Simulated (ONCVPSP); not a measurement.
**Pseudopotential generation for ruthenium (Ru): ONCV, LDA (Perdew-Wang 92), fully relativistic.**

- Element: Ru (Z = 44)
- Generator: ONCVPSP 4.0.1
- Type: optimised norm-conserving Vanderbilt (ONCV)
- Functional: LDA (Perdew-Wang 92)
- Relativity: fully relativistic
- Frozen core: [Ar] 3d10 4s2
- Valence charge: 14
- Reference configuration: 4p6 4d7 5s0.5 5p0.5
- Partial waves: 5s: rc 2.50 bohr, ncon 4, nbas 7, qcut 2.2 1/bohr, 2 projectors, debl 3.3 Ha; 4p+5p: rc 2.25 bohr, ncon 5, nbas 10, qcut 5.7 1/bohr, 3 projectors, debl 1.1 Ha; 4d: rc 1.40 bohr, ncon 5, nbas 9, qcut 7 1/bohr, 3 projectors, debl 2.8 Ha
- Local potential: polynomial inside 1.05 bohr (lpopt 4, dvloc0 1 Ha)
- Core correction: polynomial model core, fcfact 0.65

Open shells are filled in proportion to 2j + 1.

Problem. Estimate the cutoffs (Ha) at which the residual kinetic energy of the hardest occupied pseudo-wave falls to 1 and 0.1 mHa per electron.

Solution. 25 Ha and 83 Ha.

Problem. Does the potential have ghost states?

Solution. Ghosts flagged at negative energy: s at -39.6 eV; GHOST(+) flags only above 600 eV. A true bound ghost makes a file unfit for plane-wave use.

Problem. Which valence shell sets the plane-wave cutoff?

Solution. 4d: 25 Ha for 1 mHa per electron, against 13 Ha for 4p.

Problem. Tests: 4p6 4d7 5s1 5p0; 4p6 4d7 5s0 5p0; 4p6 4d6 5s0 5p0; 4p6 4d7.5 5s0.5 5p0. Which has the largest error in its energy relative to the reference configuration, and how large is it?

Solution. 4p6 4d7 5s0 5p0, with -3.4 meV (all-electron minus pseudo) on +5.85 eV.

Time and hardware: the ONCVPSP run behind this took 9.1 s of wall time on one thread (processor not recorded).
